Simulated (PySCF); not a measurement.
Match each property card to its molecule.

Structures:
1. `c1ccpc(Cl)n1`
2. `C[Si+]([SiH2]Cl)C(F)F`
3. `[H]/N=C\C#CCF`
4. `C1[SiH](C#C)C1`

Card P (geometry GFN2-xTB):
- Rotational constants A, B, C: 2.343, 0.707, 0.573 GHz
- Static isotropic polarisability (wB97X-D/def2-SVPD): 88.7 au
- Lowest triplet excitation (Tamm–Dancoff) (TDA wB97X-D/def2-SVPD): 2.68 eV
- Strongest line among the 8 lowest singlet transitions (TDDFT wB97X-D/def2-SVPD): S5 at 6.19 eV (200 nm, f = 0.053)
- Point group: C1
- HOMO energy (wB97X-D/def2-SVPD): -14.92 eV

Card Q (geometry GFN2-xTB):
- Rotational constants A, B, C: 21.987, 1.303, 1.240 GHz
- Static isotropic polarisability (wB97X-D/def2-SVPD): 58.2 au
- HOMO energy (wB97X-D/def2-SVPD): -9.98 eV
- Dipole moment (wB97X-D/def2-SVPD): 2.20 D
- Lowest triplet excitation (Tamm–Dancoff) (TDA wB97X-D/def2-SVPD): 3.96 eV
- Strongest line among the 8 lowest singlet transitions (TDDFT wB97X-D/def2-SVPD): S7 at 7.94 eV (156 nm, f = 0.739)

Card R (geometry GFN2-xTB):
- Rotational constants A, B, C: 3.682, 1.539, 1.085 GHz
- Static isotropic polarisability (wB97X-D/def2-SVPD): 90.1 au
- Lowest triplet excitation (Tamm–Dancoff) (TDA wB97X-D/def2-SVPD): 3.09 eV
- 13C chemical shifts (computed TMS as zero) by class (GIAO PBE0/pcSseg-1): 198.9 (1 C), 179.8 (1 C), 152.4 (1 C), 127.4 (1 C) ppm
- Point group: Cs
- Strongest line among the 8 lowest singlet transitions (TDDFT wB97X-D/def2-SVPD): S6 at 6.10 eV (203 nm, f = 0.301)

Card S (geometry PBE0-D3(BJ)/def2-SVP):
* Rotational constants A, B, C: 10.887, 2.320, 2.267 GHz
* Point group: Cs
* Dipole moment (PBE0-D3(BJ)/def2-SVP): 0.31 D

Each SMILES stands for a single optimised conformer of the isolated species, non-relativistic unless stated. Electronic properties by PySCF. NMR classes are plain means over equivalent atoms (diastereotopic ones count apart unless rotation or inversion swaps them), as if these changed places fast.

Question: Which card belongs to which structure?

Answer: P = 2, Q = 3, R = 1, S = 4. What ties each card to its structure:
- 1 (card R), C4H3ClNP, monoisotopic mass 131.0 u, 7 heavy atoms: 4 C in 4 classes; the least shielded carbon (198.9 ppm) is an aromatic C–Cl carbon; an asymmetric top with C = 1.085 GHz; polarisability 90.1 au for 66 electrons, the largest shown.
- 2 (card P), [C2H6ClF2Si2]+, monoisotopic mass 159.0 u, 7 heavy atoms: point group C1; a HOMO at -14.92 eV for the only species of charge +1; an asymmetric top with C = 0.573 GHz, the lowest such constant on the cards; polarisability 88.7 au for 80 electrons.
- 3 (card Q), C4H4FN, monoisotopic mass 85.0 u, 6 heavy atoms: an asymmetric top with C = 1.240 GHz; polarisability 58.2 au for 44 electrons, the smallest shown; dipole 2.20 D.
- 4 (card S), C4H6Si, monoisotopic mass 82.0 u, 5 heavy atoms: an asymmetric top with C = 2.267 GHz, the highest such constant on the cards; dipole 0.31 D.

Wall time of the runs: PBE0/pcSseg-1 NMR shielding (10 atoms), 14 s; PBE0-D3(BJ)/def2-SVP geometry optimisation (11 atoms), 23 s; TDDFT wB97X-D/def2-SVPD (3 runs, 10 to 13 atoms), 16 to 79 s each. They ran on one thread of various Arm Neoverse and Intel Xeon processors (where recorded). This isn't a like-for-like benchmark. Some hosts were shared, so the times are rough.
